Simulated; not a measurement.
Program: an electronic-structure code. Geometries: PBE0-D4/def2-TZVP. ΔE: electronic, gas phase. CBS: MP2 limit from def2 TZ/QZ plus the TZ coupled-cluster correction, frozen cores. Double bonds are as drawn, so ΔE can hold a change between cis and trans. DFT in def2-TZVPP. B3LYP here is the variant with VWN-RPA as its local correlation; programs differ in this. For Br outer-core shells are correlated without core-valence functions, which leaves a few kJ/mol of doubt a bond. Scalar relativity is left out up to krypton. Each species was taken in one conformer, which may not be the lowest.

Reaction (formal exchange of groups at the Al–C bond): `C/C(Br)=[CH]\[AlH2]` + `C[SiH2]N(C)C` → `C[SiH2][N](C)[AlH2]` + `C/C=C(\C)Br`

Q: Is it downhill or uphill in electronic energy at CCSD(T)/CBS, and by how much? (Estimate.)

A: Computed: Downhill: ΔE = -29.1 kcal/mol.

Q: What do these levels give: PBE0-D4, B3LYP-D4, ωB97M-V, PBE, r2SCAN, HF/def2-TZVPP, MP2/def2-TZVPP, SCS-MP2/def2-TZVPP, CCSD(T)/def2-TZVPP, HF/def2-QZVPP, SCS-MP2/def2-QZVPP, MP2/CBS(def2)? (Estimate.)

A: the program gave: PBE0-D4 -27.5, B3LYP-D4 -27.8, ωB97M-V -28.4, PBE -26.7, r2SCAN -27.9, HF/def2-TZVPP -28.3, MP2/def2-TZVPP -29.4, SCS-MP2/def2-TZVPP -29.2, CCSD(T)/def2-TZVPP -29.0, HF/def2-QZVPP -28.5, SCS-MP2/def2-QZVPP -29.4, MP2/CBS(def2) -29.5 kcal/mol.

Largest T1 diagnostic among the species: 0.011.

In def2-TZVPP, CCSD(T) changes the Hartree–Fock value by −0.7 kcal/mol (the triples alone add +0.1 kcal/mol) and MP2 changes it by −1.1 kcal/mol.

Wall times of runs on species here (11 to 16 atoms): B97M-V/def2-TZVPP single point, 3.6 s on one NVIDIA H100 GPU, with 2 threads; CCSD(T)/def2-TZVPP single point (4 runs), 4.5 s to 16 min each on 2 to 4 threads, plus one NVIDIA H100 GPU for one of the runs. They ran on various AMD EPYC and Arm Neoverse processors. The hosts and some GPUs were shared, and the program was a development build.
